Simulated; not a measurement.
Results of a calculation; reference values are marked as such.
The neptunium ion Np91+, 2 electrons, occupied as [He] (the NIST ground configuration).

Level of theory: scalar-relativistic Kohn-Sham, r2SCAN, spin-polarised, spherical densities, finite nucleus; meta-GGA in the generalised Kohn-Sham scheme; Fermi nuclear charge, rms radius 5.7436 fm (a radial shooting solver on a logarithmic mesh with Libxc functionals).

Energy parts (eV):
total: -269056.35
kinetic: 363535.42
electron-nucleus: -634520.91
Hartree: 3911.66
exchange-correlation: -1982.52

Orbitals (lengths in bohr, moments of r in powers of bohr; r(90%) holds 90 % of the orbital's charge):
orbital  occ.  eigenvalue (eV)  <1/r>      <r>       <r^4>  r(90%)
1s          2        -132908.1  125.4  0.01337   1.802e-07  0.0248
2s          0        -33722.75  31.04  0.05407  0.00002090  0.0843
2p          0        -30091.89  25.82  0.04966  0.00001772  0.0809

The highest occupied level is 1s at -132908 eV. For comparison, the ionisation energy in NIST's Atomic Spectra Database is 132911 eV (theoretical). In exact Kohn-Sham theory the highest level is minus the ionisation energy; the functional's error, spin-orbit coupling or QED terms that a run lacks, the filling of open shells and the uncertainty of a tabulated value can all part the two.

Beside tabulated values, note that scalar-relativistic runs lack spin-orbit coupling.

Cost: the calculation behind this took 0.05 s of wall time on one thread (processor not recorded).
